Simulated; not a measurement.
```yaml
crystal:
  periodic: [false, false, false]
  atoms:
    - {symbol: Ge, position_ang: [-0.648594, -0.001228, -0.116434]}
    - {symbol: O, position_ang: [0.808048, -0.389139, -0.939118]}
    - {symbol: O, position_ang: [0.461849, -0.013721, 1.226033]}
    - {symbol: O, position_ang: [1.487781, -0.259536, 0.242781]}
    - {symbol: O, position_ang: [-2.086739, 0.407866, -0.641734]}
basis:
  gaussian: {orbitals: def2-SVP, fitting: {mean_field: cc-pVTZ-jkfit}}
magnetization: {spin_polarized: true, initial_magnetization: 0}
hamiltonian: {xc: {name: PBE0}, dispersion: d4}
scf: {omitted_lower_state_checks: [starts]}
```

```sh
$ dft run in.yaml --threads 4 --pin off --events-out ev --progress --plain --max-ram 8704MiB
```

Shortened log:

```
Functional definition: PBE0
523 factors; integrals over basis functions are off by at most 1.2e-1 eV
mean field evaluation 1: about -64661.6183 eV, gradient 4.9e1 eV
mean field evaluation 2: about -64588.7824 eV, gradient 1.3e2 eV
mean field evaluation 4: about -64670.2330 eV, gradient 1.1e1 eV
mean field evaluation 8: about -64670.6246 eV, gradient 2.4e-1 eV
mean field evaluation 16: about -64670.6239 eV, gradient 2.5e-5 eV
mean field -64670.62388989 eV, -2376.6015926301 hartree, gradient 2.5e-5 eV, S^2 0.000000; 0 other end points of the search recorded, 0 dependent functions left out
reference -64670.62390672 eV, -2376.6015932485 hartree; 32, 32 occupied and 56, 56 virtual orbitals, 523 factors
Total energy: -64670.71585238 eV, -2376.6049721895 hartree
Checks for a lower state left out: starts
```

It took 1.2 s on 4 threads of Arm Neoverse V1 on a shared host.
